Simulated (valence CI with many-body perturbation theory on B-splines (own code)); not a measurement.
From CI to CI+MBPT in Bh XCIV

Computed by configuration interaction combined with many-body perturbation theory (CI+MBPT): four valence electrons over a frozen Dirac-Fock core [Ne], a basis of 11 s, 11 p, 9 d, 7 f, 5 g, 2 h, 1 i functions for each j, with the one-electron correlation potential Σ1 (screened to all orders), the two-electron term Σ2, the three-electron term Σ3, Breit, model QED; selected single and double excitations, second order for the rest (own B-spline code, finite nucleus).

The last digits are not significant, and no measured levels were compared; by estimate large intervals hold to a few tenths of a per cent, small ones and those within an open d or f shell to about a per cent.

Each rung adds one term. CI alone is the Dirac-Coulomb CI over the frozen core; QED comes last and gives the full result, which names the levels. Energies are above (3s^2 3p1/2^2) J=0 on the same rung, in × 10³ cm⁻¹.

Levels are named by their leading jj configuration (3d3/2^4 stands for four electrons in 3d with j = 3/2), which in mixed levels can hold well under half, so a name can repeat and another be missing. Letters in brackets count levels of one name in rising energy.

| Level | CI alone | Σ1 | Σ2 | Σ3 | Breit | QED | Full |
| --- | --- | --- | --- | --- | --- | --- | --- |
| (3s^2 3p1/2 3p3/2) J=1 | 18762 | +5.11 | +3.65 | -0.10 | -213.47 | -0.47 | 18557 |
| (3s^2 3p1/2 3p3/2) J=2 | 18878 | +5.10 | +3.25 | -0.29 | -227.10 | -0.57 | 18658 |
| (3s 3p1/2^2 3p3/2) J=2 | 21311 | +1.41 | +2.15 | +0.59 | -86.89 | -128.54 | 21100 |
| (3s 3p1/2^2 3p3/2) J=1 | 21580 | +1.54 | +0.55 | -0.08 | -116.87 | -101.68 | 21363 |
| (3s^2 3p1/2 3d3/2) J=2 | 21667 | +1.87 | +1.06 | -1.26 | -226.81 | -46.57 | 21395 |
| (3s^2 3p1/2 3d3/2) J=1 | 22362 | +1.76 | -6.54 | -2.02 | -169.21 | -74.01 | 22112 |
| (3s 3p1/2^2 3d3/2) J=1 | 24254 | -1.83 | -1.01 | -0.96 | -67.42 | -174.90 | 24007 |
| (3s 3p1/2^2 3d3/2) J=2 | 24371 | -1.82 | -1.32 | -1.27 | -79.11 | -174.80 | 24112 |
| (3s^2 3p1/2 3d5/2) J=2 | 25545 | +5.12 | -1.42 | -2.03 | -281.31 | -35.17 | 25230 |
| (3s^2 3p1/2 3d5/2) J=3 | 25604 | +5.14 | -0.59 | -2.21 | -304.26 | -34.65 | 25267 |
| (3s 3p1/2^2 3d5/2) J=3 | 28107 | +1.41 | -2.92 | -1.66 | -152.91 | -167.28 | 27784 |
| (3s 3p1/2^2 3d5/2) J=2 | 28295 | +1.41 | -3.10 | -2.24 | -141.87 | -167.43 | 27982 |
| (3s^2 3p3/2^2) J=2 | 37752 | +10.18 | +6.70 | -0.46 | -424.03 | -2.50 | 37342 |
| (3s^2 3p3/2^2) J=0 | 37998 | +10.18 | +6.21 | -0.69 | -407.19 | -2.70 | 37604 |
| (3s 3p1/2 3p3/2^2) J=2 [a] | 39900 | +6.52 | +7.55 | +0.47 | -294.23 | -127.29 | 39493 |
| (3s 3p1/2 3p3/2^2) J=3 | 40189 | +6.53 | +5.70 | +0.21 | -319.97 | -128.76 | 39752 |
| (3s 3p1/2 3p3/2^2) J=0 | 40237 | +6.59 | +7.04 | +0.06 | -301.23 | -110.76 | 39838 |
| (3s 3p1/2 3p3/2^2) J=2 [b] | 40428 | +6.67 | +4.05 | -0.30 | -352.91 | -94.69 | 39990 |
| (3s 3p1/2 3p3/2^2) J=1 [a] | 40464 | +6.62 | +4.17 | -0.28 | -335.40 | -100.52 | 40039 |
| (3s 3p1/2 3p3/2^2) J=1 [b] | 40665 | +6.52 | +1.28 | -0.18 | -284.82 | -133.43 | 40254 |
| (3s^2 3p3/2 3d3/2) J=3 | 40946 | +6.97 | +1.04 | -1.80 | -438.25 | -48.85 | 40465 |
| (3s^2 3p3/2 3d3/2) J=0 | 41076 | +6.90 | -0.64 | -1.63 | -377.76 | -67.61 | 40635 |
| (3s^2 3p3/2 3d3/2) J=1 | 41090 | +6.86 | -1.77 | -1.50 | -374.46 | -78.47 | 40640 |
| (3s^2 3p3/2 3d3/2) J=2 | 41122 | +6.78 | -2.83 | -1.51 | -366.01 | -90.10 | 40668 |
| (3s 3p1/2 3p3/2 3d3/2) J=2 [a] | 42647 | +3.24 | +5.92 | -0.21 | -280.21 | -178.96 | 42197 |
| (3s 3p1/2 3p3/2 3d3/2) J=0 | 42693 | +3.27 | +6.19 | -0.35 | -267.44 | -176.64 | 42258 |
| (3s 3p1/2 3p3/2 3d3/2) J=1 [a] | 42733 | +3.27 | +5.33 | -0.54 | -283.02 | -175.73 | 42282 |
| (3s 3p1/2 3p3/2 3d3/2) J=3 [a] | 42835 | +3.28 | +4.95 | -0.65 | -310.02 | -175.54 | 42357 |
| (3s 3p1/2 3p3/2 3d3/2) J=4 | 43089 | +3.30 | +3.96 | -0.99 | -335.99 | -175.42 | 42584 |
| (3s 3p1/2 3p3/2 3d3/2) J=2 [b] | 43057 | +3.09 | +1.19 | -0.10 | -230.86 | -214.47 | 42616 |
| (3s 3p1/2 3p3/2 3d3/2) J=2 [c] | 43216 | +3.34 | +1.73 | -1.02 | -323.17 | -160.21 | 42737 |

The middle columns are the shifts that each term adds.

**Question.** How does the ionisation energy move along the ladder, and which term matters most?

**Answer.** CI alone 17069, + Σ1 17071, + Σ2 17072, + Σ3 17071, + Breit 17027, + QED 17022 eV. The largest step is Breit, -44 eV. NIST lists 17000 ± 400 eV (theoretical).

Timing: the calculation behind this took 3.2 min of wall time on one thread of Arm Neoverse V2. The host was shared, so the time is rough.
